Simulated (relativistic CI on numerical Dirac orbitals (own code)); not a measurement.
# Calculated levels, Bh XXXVI

Computed by Dirac-Coulomb-Breit CI, orbitals from a KLI potential per configuration, a model potential for QED, unscaled Slater integrals (own radial code, finite nucleus).

CI space (outside the closed core [Kr] 4d10 4f14): 5s2 5p6 5d4, 5s2 5p6 5d3 5f, 5s2 5p5 5d5, 5s2 5p6 5d3 5g, 5s2 5p6 5d3 6s, 5s2 5p5 5d4 5f, 5s 5p6 5d5, 5s2 5p6 5d2 5f 6s, 5s2 5p6 5d3 6p, 5s2 5p5 5d4 5g, 5s 5p6 5d4 5f, 5s2 5p6 5d2 6s 6p, 5s2 5p6 5d2 5f 5g, 5s2 5p6 5d3 6d, 5s2 5p6 5d3 7s, 5s2 5p6 5d2 6s2, 5s2 5p6 5d 5f 6s2, 5s2 5p6 5d 5g 6s2, 5s2 5p5 5d2 5f 6s2, 5p6 5d6, 5p5 5d7, 5p5 5d6 5f. Double excitations out of closed p, d and f shells are left out; levels of such configurations are missing from the list, as are those of other unlisted configurations, and high levels can miss mixing partners. These lack a partner that the ground configuration has and come out too high: 5s2 5p5 5d4 5g.

The lowest level is 5s2 5p6 5d4 3P_0, with 60 % of that term; Hund's rules for 5s2 5p6 5d4 give 5D with J = 0, of which the calculation keeps J, while another term leads.

```csv
No.,Configuration,Term,J,E (eV),%,Next component (%),Lifetime (s)
1,5s2 5p6 5d4,3P,0,0.000,60,24 5D,
2,5s2 5p6 5d4,5D,1,26.523,55,44 3P,4.27e-06
3,5s2 5p6 5d4,3F,4,30.504,27,25 1G,
4,5s2 5p6 5d4,5D,2,31.487,28,19 3D,6.14e-04
5,5s2 5p6 5d4,3F,3,32.374,30,20 3G,3.49e-02
6,5s2 5p6 5d4,5D,2,55.954,57,14 3P,2.51e-06
7,5s2 5p6 5d4,5D,0,56.110,66,23 1S,1.84e-06
8,5s2 5p6 5d4,3H,4,57.037,40,33 5D,4.21e-06
9,5s2 5p6 5d4,5D,3,57.438,48,28 3G,4.24e-06
10,5s2 5p6 5d4,3H,5,58.753,66,33 3G,8.57e-06
11,5s2 5p6 5d4,1I,6,59.848,55,44 3H,5.88e-03
12,5s2 5p6 5d4,3D,1,60.398,44,38 3P,4.50e-06
13,5s2 5p6 5d4,3F,3,61.238,45,21 3G,6.53e-06
14,5s2 5p6 5d4,3G,4,61.708,52,41 1G,2.07e-05
15,5s2 5p6 5d4,3F,2,62.197,34,28 3P,1.37e-05
16,5s2 5p6 5d4,3F,2,66.592,52,30 3P,3.59e-06
17,5s2 5p6 5d4,3F,4,67.679,64,29 1G,1.31e-05
18,5s2 5p6 5d4,1D,2,71.951,48,24 3P,5.18e-05
19,5s2 5p6 5d4,1S,0,77.667,51,48 3P,1.08e-05
20,5s2 5p6 5d4,5D,4,86.732,41,23 3H,2.04e-06
21,5s2 5p6 5d4,3F,3,87.110,39,34 5D,1.83e-06
22,5s2 5p6 5d4,3D,1,88.870,46,29 3P,1.49e-06
23,5s2 5p6 5d4,3G,5,89.190,66,33 3H,3.65e-06
24,5s2 5p6 5d4,3H,6,89.421,55,44 1I,4.37e-06
25,5s2 5p6 5d4,3F,2,91.901,45,36 3P,2.33e-06
26,5s2 5p6 5d4,3D,3,92.469,35,31 1F,3.09e-06
27,5s2 5p6 5d4,1S,0,94.711,69,25 3P,3.93e-06
28,5s2 5p6 5d4,3P,1,97.104,87,9 3D,2.53e-06
29,5s2 5p6 5d4,3F,3,97.194,64,31 1F,3.52e-06
30,5s2 5p6 5d4,1G,4,97.595,62,24 3F,3.26e-06
31,5s2 5p6 5d4,1D,2,98.535,54,28 3P,3.51e-06
32,5s2 5p6 5d4,3F,4,119.976,46,20 1G,1.45e-06
33,5s2 5p6 5d4,1D,2,122.992,30,25 3P,1.41e-06
34,5s2 5p6 5d4,3P,0,131.362,56,41 1S,1.16e-06
35,5s2 5p5 5d5,5D°,4,178.856,29,27 3F°,1.05e-10
36,5s2 5p5 5d5,3P°,2,181.166,23,18 3D°,9.46e-11
37,5s2 5p5 5d5,3D°,3,185.099,29,19 5P°,9.52e-11
38,5s2 5p5 5d5,3D°,1,190.457,31,14 3P°,3.22e-12
39,5s2 5p5 5d5,7P°,4,203.848,37,17 5D°,1.03e-10
40,5s2 5p5 5d5,5P°,3,206.793,22,19 3F°,7.17e-11
41,5s2 5p5 5d5,5F°,5,207.155,33,29 5G°,8.99e-11
42,5s2 5p5 5d5,5P°,2,207.370,20,18 3F°,3.23e-11
43,5s2 5p5 5d5,3H°,6,207.807,37,33 5G°,1.27e-10
44,5s2 5p5 5d5,5P°,1,208.337,34,29 3P°,1.10e-10
45,5s2 5p5 5d5,5D°,3,208.588,26,19 5F°,4.12e-11
```

Energies count from the lowest computed level; ° marks odd parity; lifetimes are radiative, by E1, M1, E2, M2, E3 decay to levels of this space only; some are left blank where a channel outside the calculation adds to the decay or the decay crosses a small, uncertain gap.

The mean weight of the leading LS term, summed over parents, in these 45 levels is 45 %, and that of the leading jj configuration (from the same eigenvectors) 96 %, so jj coupling describes them better and the LS labels are nominal.

At this charge energies of transitions that change n are usually good to better than 1 %, and those within a shell (Δn = 0) to a few per cent. Terms inside the open d or f shell come out 10 to 20 % too wide with unscaled integrals.

LS names give the leading component of a level, which can be under half, so a name can repeat, a term be missing and a line seem to break the LS rules.

Timing: the run behind this took 17 s (wall time) on one thread of Arm Neoverse V1. The host was shared with other jobs.
